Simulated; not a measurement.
Pb3+, configuration [Xe] 4f14 5d10 6s1.

Method: Dirac Kohn-Sham, PBE, spin-unpolarised, spherical densities, finite nucleus; Fermi nuclear charge, rms radius 5.5012 fm; computed with a radial shooting solver on a logarithmic mesh with Libxc functionals.

Energy parts (Ry):
total: -41841.4061
kinetic: 48652.7952
electron-nucleus: -105691.8286
Hartree: 15976.3373
exchange-correlation: -778.7100

Orbitals (lengths in bohr, moments of r in powers of bohr; r(90%) holds 90 % of the orbital's charge):
orbital,occ.,eigenvalue (Ry),r(90%)
1s1/2,2,-6463.939,0.0294
2s1/2,2,-1156.966,0.105
2p1/2,2,-1111.653,0.0918
2p3/2,4,-950.7435,0.104
3s1/2,2,-279.3068,0.256
3p1/2,2,-258.7405,0.248
3p3/2,4,-222.8399,0.270
3d3/2,4,-188.8469,0.244
3d5/2,6,-181.2061,0.251
4s1/2,2,-64.86281,0.551
4p1/2,2,-55.93891,0.559
4p3/2,4,-47.15117,0.608
4d3/2,4,-32.56947,0.632
4d5/2,6,-30.92897,0.648
5s1/2,2,-12.66272,1.22
4f5/2,6,-12.05544,0.716
4f7/2,8,-11.68558,0.726
5p1/2,2,-9.61562,1.31
5p3/2,4,-7.97274,1.45
5d3/2,4,-3.74948,1.88
5d5/2,6,-3.55360,1.95
6s1/2,1,-2.75264,3.00
6p1/2,0,-2.06718,3.50
6p3/2,0,-1.86459,3.80
6d3/2,0,-1.08478,5.31
6d5/2,0,-1.06361,5.41

The highest occupied level is 6s1/2 at -37.452 eV. The density falls to 0.001 e/bohr^3 at r = 3.39 bohr. For comparison, the ionisation energy in NIST's Atomic Spectra Database is 42.333 eV (measured). In exact Kohn-Sham theory the highest level is minus the ionisation energy, but local and semilocal functionals leave it too shallow, through self-interaction and a potential that decays too fast; potentials with the right tail come closer. Summed over all electrons, <r^2> = 39.51 bohr^2, which gives a Langevin (diamagnetic) susceptibility term of -31.3 x 10^-6 cm^3/mol. The electron density at the nucleus is 2.736e+06 e/bohr^3.

Beside tabulated values, note that spin-unpolarised runs miss the spin-polarisation part of the exchange energy of open shells.

The run behind this took 0.24 s (wall time) on one thread (processor not recorded).
